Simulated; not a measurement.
Values are calculated unless marked as measured or tabulated.
Excited configurations of Cf3+: one electron is placed in a higher orbital outside [Rn] 5f8. The ground configuration is [Rn] 5f9. Code: a radial shooting solver on a logarithmic mesh with Libxc functionals. Model: Dirac Kohn-Sham, PBE, spin-unpolarised, spherical densities, finite nucleus; open shells are shared between the two j in proportion to 2j + 1; Fermi nuclear charge, rms radius 5.84 fm (estimated from 0.836 A^(1/3) + 0.57 fm). Excitation = E - E(ground); binding = E(ion) - E, where the ion is the core of charge +4; n* = 4/sqrt(2 binding) in atomic units, and the quantum defect is n - n*. Eigenvalue and <r> are those of j = l + 1/2.

outer orbital  excitation (eV)  binding (eV)     n*  quantum defect  eigenvalue (eV)  <r> (bohr)
6d                      10.675        29.770  2.704           3.296          -24.451       2.321
6f                      26.616        13.829  3.968           2.032          -11.533       4.456
7s                      10.887        29.558  2.714           4.286          -25.855       2.926
7d                      25.498        14.947  3.816           3.184          -12.958       4.994
7f                      31.339         9.106  4.890           2.110           -7.900       7.697

Estimate the row for 7p.

Answer. excitation (eV) 18.040; binding (eV) 22.405; n* 3.117; quantum defect 3.883; eigenvalue (eV) -18.680; <r> (bohr) 3.738. The Delta-SCF ionisation energy is 40.445 eV (NIST Atomic Spectra Database: 37.7 eV, semi-empirical). Self-interaction in the functional shifts the binding energies and quantum defects, so they are the method's values and not measured ones. Spin polarisation and multiplet splitting are left out, so open shells lie too high by an amount that depends on their filling. Sharing an open shell by 2j + 1 raises it above the true ground level by a part of the spin-orbit splitting, which enters the differences from NIST.

Beside tabulated values, note that spin-unpolarised runs miss the spin-polarisation part of the exchange energy of open shells.

Run times: 8 timed runs behind this took 0.26 to 0.3 s of wall time each (median 0.28 s), on one thread (processor not recorded).
